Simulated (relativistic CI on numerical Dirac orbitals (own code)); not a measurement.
Ds II: what numerical and physical settings do to a radial Dirac CI calculation

Reference input:

```
atom Ds  Z=110  charge=1  electrons=109
nucleus A=282  rms_radius_fm=6.0522
hamiltonian dirac-coulomb  breit=on  qed=on  c_scale=1
orbitals kli  potential=per-configuration
slater_scale 1
correlation none
mixing on
grid step=0.0125 r_max=161.8
scf mixing=0.4 start=green max_iterations=150 tolerance=2e-08 node_fill=0.05
configurations
  [Rn] 5f14 6d7 7s2
  [Rn] 5f14 6d8 7s
  [Rn] 5f14 6d9
end
```

Computed lowest total energy -44908.73453 Ha, first excitation 3733.6 cm⁻¹, 38 SCF steps. Runs with settings changed; * marks those that are bad on purpose (the QED terms keep the true α when c is scaled):

```
                                                            Changed        Outcome    Lowest level  ΔE (Ha)  First excitation (cm⁻¹)  SCF steps                                                                                               Message
SCF mixing 0.2, speed of light × 0.8, end of the grid at 485.4 bohr      converged  6d7 7s2 4F_9/2    -7790                   7055.3         49                                                                                                      
                 Breit term off, iteration limit 20, SCF mixing 0.1  not converged                                                           20  SCF of 1s2 2s2 2p6 3s2 3p6 3d10 4s2 4p6 4d10 4f14 5s2 5p6 5d10 5f14 6s2 6p6 6d7 7s2 did not converge
                                                SCF tolerance 0.3 *      converged      6d9 2D_5/2    0.275                    217.0         12                                                                                                      
                                                         charge 2 *        refused                                                            0                                    configuration [Rn] 5f14 6d7 7s2 has 109 electrons, the ion has 108
```

With so few configurations and no correlation, terms lie too far apart (by 10 to 50 % near neutrality), their order can be wrong, and levels of other configurations are missing.
